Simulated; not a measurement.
Calibrating HF/def2-TZVPP on molecular compounds of Sn

The vertical ionisation energy (cation less neutral) in eV of 8 molecular compounds of Sn: x at HF/def2-TZVPP, y at CCSD(T)/def2-TZVPP. Shapes, held fixed at every level: PBE0-D4/def2-TZVP. Flexible molecules stand in one conformer, not always the lowest. Programs: an electronic-structure code.

```
                            molecule  x (eV)  y (eV)
CH6OSSiSn (SMILES C[S][Sn][O][SiH3])    7.88    8.94
       CH4S2Sn (SMILES C[S][Sn][SH])    7.98       ?
      CH3ClSSn (SMILES C[S][Sn][Cl])    8.10    9.15
                            Sn(SH)Cl    8.76    9.51
                             Sn(SH)F    8.80    9.85
        CH3FOSn (SMILES C[O][Sn][F])    8.86   10.25
        SnBrCl (SMILES [Cl][Sn][Br])    9.23    9.90
          SnClF (SMILES [F][Sn][Cl])    9.86   10.59
```

Fit y = c + s·x to the known rows and predict y for CH4S2Sn.


1. Means of the 7 rows: x = 8.7843, y = 9.741.
2. Σ(Δx)² = 2.6484, Σ(Δx·Δy) = 2.1588, so the slope is 2.1588/2.6484 = 0.81513.
3. Intercept: 9.741 − (0.81513) × 8.7843 = 2.581. The largest residual of the fit is 0.45.
4. CH4S2Sn: 2.581 + 0.81513 × 7.98 = 9.09 eV.

CCSD(T)/def2-TZVPP gives 8.96 eV, so the prediction is off by +0.13 eV, within the largest residual. Uncorrected, HF/def2-TZVPP misses CH4S2Sn by -0.98 eV, and the other rows by 0.96 on average. The line removes about 85 % of this miss. Left out in turn, the other rows are missed by 0.20 eV on average, so much of the error is systematic among these molecules. Cations run unrestricted. For atoms past krypton def2 sets carry core potentials with scalar relativity. Relativity is left out for Br. Outer-core shells of Br, Sn are correlated, in sets that cover them unevenly.

Cost: 8 timed runs behind this (CCSD(T)/def2-TZVPP single point; inputs of 3 to 11 atoms) needed 3.8 to 29 s of wall time each (median 7.3 s), on 2 to 4 threads of various AMD EPYC and Arm Neoverse processors (where recorded), plus one NVIDIA H100 GPU for 4 of the runs. Some hosts and some GPUs were shared, so the times are rough. The program was a development build.
